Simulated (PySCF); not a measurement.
Al2F6, singlet, geometry from GFN2-xTB (such geometries of metal compounds can be far from the true shape); PBE0/3-21G (PySCF).

PySCF was given this input:
```python
from pyscf import gto, scf, dft

mol = gto.Mole()
mol.atom = '''
    Al    1.353666    0.005266    0.007435
    Al   -1.353666   -0.005266   -0.007435
    F    -0.004636    1.173838    0.012601
    F     2.028969   -0.007899    1.482192
    F     2.045004    0.023748   -1.459817
    F     0.004636   -1.173838   -0.012601
    F    -2.045004   -0.023748    1.459817
    F    -2.028969    0.007899   -1.482192
'''
mol.basis = '3-21g'
mol.charge = 0
mol.spin = 0
mol.verbose = 5
mol.build()

mf = dft.RKS(mol)
mf.xc = 'pbe0'
mf.grids.level = 7
mf.kernel()
```

It wrote (shortened):

```
PySCF version 2.14.0

[INPUT] verbose = 5
[INPUT] max_memory = 4000
[INPUT] num. atoms = 8
[INPUT] num. electrons = 80
[INPUT] charge = 0
[INPUT] spin (= nelec alpha-beta = 2S) = 0
[INPUT] symmetry False subgroup None
[INPUT] Mole.unit = angstrom
[INPUT] Symbol           X                Y                Z      unit          X                Y                Z       unit  Magmom
[...]
[INPUT] ---------------- BASIS SET ----------------
[INPUT] l, kappa, [nprim/nctr], expnt,             c_1 c_2 ...
[INPUT] F
[...]
                                62.2446           0.349308
                                13.434            0.709632
[...]
                                2.08617           1.22314
[...]
                                2.08617           0.852321
[...]
[INPUT] Al
[...]
                                116.952           0.389061
                                25.3326           0.669468
[...]
                                6.63314           0.146245
                                1.72675           0.92373
[...]
                                0.202506          1.18412
[...]
                                6.63314           0.461174
                                1.72675           0.605535
[...]
                                0.202506          0.97266
[...]
nuclear repulsion = 600.06510178027
number of shells = 44
number of NR pGTOs = 144
number of NR cGTOs = 80
basis = 3-21g
ecp = {}

******** <class 'pyscf.dft.rks.RKS'> ********
method = RKS
initial guess = minao
damping factor = 0
level_shift factor = 0
DIIS = <class 'pyscf.scf.diis.CDIIS'>
diis_start_cycle = 1
diis_space = 8
diis_damp = 0
SCF conv_tol = 1e-09
SCF conv_tol_grad = None
SCF max_cycles = 50
direct_scf = True
direct_scf_tol = 1e-13
XC library pyscf.dft.libxc version 7.1.2
    S. Lehtola, C. Steigemann, M. J. T. Oliveira, and M. A. L. Marques,  SoftwareX 7, 1–5 (2018)
XC functionals = pbe0
    C. Adamo and V. Barone,  J. Chem. Phys. 110, 6158 (1999)
    M. Ernzerhof and G. E. Scuseria,  J. Chem. Phys. 110, 5029 (1999)
radial grids:
    Treutler-Ahlrichs [JCP 102, 346 (1995); DOI:10.1063/1.469408] (M4) radial grids

becke partition: Becke, JCP 88, 2547 (1988); DOI:10.1063/1.454033
pruning grids: <function nwchem_prune>
grids dens level: 7
symmetrized grids: False
atomic radii adjust function: <function treutler_atomic_radii_adjust>
small_rho_cutoff = 0
Set gradient conv threshold to 3.16228e-05
Initial guess from minao.
[...]
 -3.70709419e-02  1.20606476e-02  3.75307870e-02  8.03806451e-02
  9.01864058e-02  9.67373035e-02  1.70024412e-01  1.79315515e-01
  2.28389749e-01  2.60808900e-01  2.78394236e-01  2.98431431e-01
  3.02094357e-01  3.20208681e-01  3.56152987e-01  3.86526619e-01
  1.72977467e+00  1.81775994e+00  1.82493888e+00  1.82851074e+00
  1.82950396e+00  1.83499559e+00  1.84816588e+00  1.85097470e+00
  1.88458465e+00  1.91259855e+00  1.94472389e+00  1.99858267e+00
  2.06186628e+00  2.09446783e+00  2.10999214e+00  2.11245985e+00
  2.13374983e+00  2.21986577e+00  3.11206018e+00  3.16878715e+00
  3.32716181e+00  3.41859842e+00  3.47151031e+00  3.64168314e+00]
nelec by numeric integration = 80.00000061150625
E1 = -2700.150906538872  E2 = 1022.3729198179045  Ecoul = 1122.0269906991518  Exc = -99.65407088124729
cycle= 8 E= -1077.7128849407  delta_E= -7.59e-11  |g|= 1.15e-06  |ddm|= 1.98e-05
[...]
  mo_energy =
[-5.58729799e+01 -5.58728320e+01 -2.47350166e+01 -2.47341345e+01
 -2.46322358e+01 -2.46319231e+01 -2.46317785e+01 -2.46316839e+01
 -4.26738269e+00 -4.26673434e+00 -2.79393649e+00 -2.79390465e+00
 -2.79269422e+00 -2.79260209e+00 -2.79159197e+00 -2.79138670e+00
 -1.31425613e+00 -1.28173055e+00 -1.19663973e+00 -1.19517240e+00
 -1.18800002e+00 -1.18782387e+00 -6.10320037e-01 -5.93280624e-01
 -5.77492811e-01 -5.39524018e-01 -5.01331672e-01 -4.98708235e-01
 -4.83234305e-01 -4.74284613e-01 -4.56812626e-01 -4.48145005e-01
 -4.32067765e-01 -4.29349125e-01 -4.27217856e-01 -4.24302587e-01
 -4.07287289e-01 -4.07204762e-01 -4.06745353e-01 -4.05989791e-01
 -3.70708300e-02  1.20607065e-02  3.75309046e-02  8.03807365e-02
  9.01865053e-02  9.67374113e-02  1.70024451e-01  1.79315614e-01
  2.28389866e-01  2.60808987e-01  2.78394370e-01  2.98431597e-01
  3.02094527e-01  3.20208734e-01  3.56153110e-01  3.86526716e-01
  1.72977510e+00  1.81775996e+00  1.82493915e+00  1.82851108e+00
  1.82950397e+00  1.83499569e+00  1.84816611e+00  1.85097476e+00
  1.88458486e+00  1.91259877e+00  1.94472421e+00  1.99858295e+00
  2.06186634e+00  2.09446784e+00  2.10999237e+00  2.11245994e+00
  2.13374984e+00  2.21986602e+00  3.11206070e+00  3.16878725e+00
  3.32716185e+00  3.41859847e+00  3.47151034e+00  3.64168356e+00]
nelec by numeric integration = 80.00000061150617
E1 = -2700.150898123664  E2 = 1022.3729114027008  Ecoul = 1122.0269812646704  Exc = -99.6540698619697
Extra cycle  E= -1077.71288494069  delta_E= 4.32e-12  |g|= 1.34e-06  |ddm|= 1.47e-06
converged SCF energy = -1077.71288494069
```
